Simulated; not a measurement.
B(H)2(OH)(MeCN) (C₂H₆BNO), SMILES OB.C(C)#N (of its parts, which are bonded in the computed structure), neutral, multiplicity 1.

Geometry optimised at B3LYP-D3(BJ)/def2-SVP. The structure was generated by enumeration; whether it is a known compound was not checked.

Two levels are set side by side: PBE/def2-SVPD and CAM-B3LYP/def2-SVPD. Energy differences of separate SCF runs at the same geometry; the states with an electron removed or added have multiplicity 2 and 2. Differences are taken from unrounded values.

| quantity | CAM-B3LYP |
|---|---|
| vertical ionisation energy (eV) | 9.70 |
| vertical singlet–triplet gap (eV) | 5.94 |

What does PBE give, and how far is it from CAM-B3LYP? (An estimate is asked for; the answer gives what the named calculation found.)


| quantity | PBE | PBE minus CAM-B3LYP |
|---|---|---|
| vertical ionisation energy (eV) | 9.23 | -0.47 |
| vertical singlet–triplet gap (eV) | 5.44 | -0.50 |
